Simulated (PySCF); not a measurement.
# Tb(CH3)3: from a saddle point downhill

PySCF 2.14.0, RKS PBE, Tb lcecp-1-SVP with ECP54, C def2-SVP, H def2-SVP; non-relativistic Hamiltonian with scalar-relativistic core potentials where named; density fitting; no spin-orbit coupling. Relaxed within the symmetry of its start, the geometry (C3h) is

```xyz
13

Tb    0.0000    0.0000    0.0000
C     2.4043   -0.0205    0.0000
H     2.8314    0.5161   -0.8833
H     2.8314    0.5161    0.8833
H     2.8769   -1.0312    0.0000
C    -1.1844    2.0924    0.0000
H    -1.8627    2.1941   -0.8833
H    -1.8627    2.1941    0.8833
H    -0.5454    3.0071    0.0000
C    -1.2199   -2.0719    0.0000
H    -0.9688   -2.7102   -0.8833
H    -0.9688   -2.7102    0.8833
H    -2.3315   -1.9759    0.0000
```

and its lowest harmonic modes are -93, -29, -29, -24, 96, 96 cm⁻¹ (negative: unstable). It was moved along the lowest mode and relaxed again, within the group C3 that the move left.

Where does it end, and how much lower?

In C3, 0.217 eV lower, after 20 steps:
```xyz
13

Tb    0.0000    0.0000   -0.9334
C     2.1613   -0.0059    0.0462
H     2.9799    0.3802   -0.6062
H     2.1611    0.6333    0.9596
H     2.4612   -1.0286    0.3716
C    -1.0755    1.8747    0.0462
H    -1.8192    2.3905   -0.6062
H    -1.6290    1.5550    0.9596
H    -0.3398    2.6458    0.3716
C    -1.0858   -1.8688    0.0462
H    -1.1606   -2.7708   -0.6062
H    -0.5321   -2.1883    0.9596
H    -2.1214   -1.6172    0.3716
```

How do the contacts change?


```tsv
contact	saddle (Å)	end (Å)
Tb1–C2 (CH3)	2.404	2.373
Tb1–C6 (CH3)	2.404	2.373
Tb1–C10 (CH3)	2.404	2.373
```


Is the end a minimum?

No, 3 of the modes stay unstable (below −25 cm⁻¹); lowest modes -66, -66, -57, 91, 110, 110 cm⁻¹.

An lcecp potential fixes the number of 4f electrons, so in runs with it no electron can move into or out of that shell.

State: singlet in the valence, with the 4f electrons in the core potential.

Run times: 4 timed runs behind this (inputs of 13 atoms) took 57 s to 2.6 min of wall time each, on 2 threads of Arm Neoverse V2. The hosts were shared with other jobs.
